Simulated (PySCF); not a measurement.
# Two-photon absorption: `n1cccc(SC)c1`, C$_{6}$H$_{7}$NS

Geometry (Å), atoms numbered from 1 in this order:
```xyz
15

C    -2.8288    0.1819   -0.2432
S    -1.5409   -0.6139   -1.2455
C    -0.0489   -0.2405   -0.3873
C     1.1405   -0.7415   -0.9176
C     2.3303   -0.4645   -0.2735
C     2.2917    0.3014    0.8841
N     1.1681    0.7768    1.3900
C     0.0292    0.5188    0.7774
H    -3.7663   -0.0441   -0.7425
H    -2.8316   -0.2393    0.7579
H    -2.6733    1.2564   -0.2203
H     1.1133   -1.3354   -1.8191
H     3.2672   -0.8352   -0.6593
H     3.1924    0.5455    1.4306
H    -0.8473    0.9415    1.2464
```

Theory: TDDFT wB97X-D/aug-cc-pVDZ excited states, vertical, gas phase in PySCF 2.14.0. Geometry: GFN2-xTB.

(1) How strongly do the lowest singlets absorb one photon, and two photons of half the energy?

Results:

(1) δ for parallel linear polarisation; σ at the peak of a Lorentzian of half width 0.1 eV, single beam; Ω is circular over linear.
| state | E (eV) | f | photon λ (nm) | δ (au) | σ (GM) | Ω | main |
| --- | --- | --- | --- | --- | --- | --- | --- |
| S1 | 4.80 | 0.058 | 517 | 57 | 0.48 | 1.17 | HOMO→LUMO 0.89 |
| S2 | 5.00 | 0.004 | 496 | 1.32 | 0.01 | 1.50 | HOMO−1→LUMO 0.96 |
| S3 | 5.42 | 0.204 | 458 | 290 | 3.12 | 0.79 | HOMO→LUMO+3 0.78 |
| S4 | 5.45 | 0.013 | 455 | 36 | 0.39 | 1.07 | HOMO→LUMO+1 0.29, HOMO→LUMO+10 0.26 |
| S5 | 5.46 | 0.005 | 454 | 7.74 | 0.09 | 0.79 | HOMO−1→LUMO+3 0.91 |

Among these, the strongest one-photon state is S3, the strongest two-photon state S3, with a dipole change of 2.9 D (relaxed, norm of the difference vector).

Time and hardware: the PySCF run behind this (15 atoms in its input) took 74 s of wall time on one thread of Arm Neoverse V1. The host was shared with other jobs.
